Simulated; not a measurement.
`[SiH3][SnH]([Cl])[Cl]` + `F[C@H]1[C@H](F)C1(F)F` → `[F][Sn]([SiH3])([Cl])[Cl]` + `F[C@H]1[C@H](F)[C@H]1F` at 600 K and 1 bar (formal exchange of groups at the Sn–H bond).

Computed with an electronic-structure code on PBE0-D4/def2-TZVP structures; ΔE is electronic, products minus reactants. CCSD(T)/CBS is the MP2 limit (def2-TZVPP, def2-QZVPP) plus CCSD(T) − MP2 in def2-TZVPP, frozen cores. Elements past krypton have def2 core potentials. For Sn outer-core shells are correlated without core-valence functions, which leaves a few kJ/mol of doubt a bond.

```csv
species,CCSD(T)/CBS energy (Eh),H − E (kJ/mol),S (J/(mol·K))
`[SiH3][SnH]([Cl])[Cl]`,-1425.15460,151.4,477.9
`F[C@H]1[C@H](F)C1(F)F`,-514.44138,188.1,408.7
`[F][Sn]([SiH3])([Cl])[Cl]`,-1524.38995,144.3,509.5
`F[C@H]1[C@H](F)[C@H]1F`,-415.25846,203.9,390.0
```

H − E and S are ideal-gas, rigid-rotor, harmonic terms from PBE0-D4/def2-TZVP, for one conformer and one mirror image of each species. 1 Eh = 2625.50 kJ/mol, R = 8.31446 J/(mol·K).

**Question.** By hand: ΔE, ΔH, ΔS and ΔG.

**Answer.** ΔE = (-1524.38995) + (-415.25846) − (-1425.15460) − (-514.44138) = -0.05243 Eh = -137.7 kJ/mol. Δ(H − E) = 144.3 + 203.9 − 151.4 − 188.1 = 8.7, so ΔH = -129.0 kJ/mol. ΔS = 509.5 + 390.0 − 477.9 − 408.7 = 12.9 J/(mol·K). ΔG = -129.0 − 600 × (12.9)/1000 = -136.7 kJ/mol.

**Question.** By hand: the equilibrium constant, and the temperature at which ΔG would vanish if ΔH and ΔS stayed fixed.

**Answer.** log₁₀ K = −ΔG/(RT ln 10) = 11.9. ΔH and −TΔS have one sign here, so there is no such temperature.

The number of gas molecules stays the same, so ΔS is small and ΔH decides. A doubt of 5 kJ/mol in ΔE shifts log₁₀ K by 0.4 here. Other conformers and mirror images would add mixing entropy, several J/(mol·K) or more a flexible species. Modes under 60 cm⁻¹, often nearly free rotors, make the harmonic entropy too high. These are equilibria of isolated gas molecules and say nothing of rates. Largest T1 diagnostic: 0.013 (customary marks: 0.02 for closed shells, 0.045 for open ones).

ΔS is within the doubt of such terms, so its sign, and with it that verdict, could turn.

Wall-clock times of runs on species here (8 to 9 atoms): PBE0-D4/def2-TZVPP single point (4 runs), 2.1 to 3.5 s each; MP2/def2-QZVPP single point (4 runs), 14 to 22 s each; PBE0-D4/def2-TZVP relaxation (4 runs), 18 to 29 s each; PBE0-D4/def2-TZVP vibrational analysis (4 runs), 1.7 to 2.4 min each; CCSD(T)/def2-TZVPP single point (4 runs), 2 to 5.3 min each. They ran on 4 threads of Arm Neoverse V1 or Arm Neoverse V2 (where recorded). Some hosts were shared with other jobs. The program was a development build.
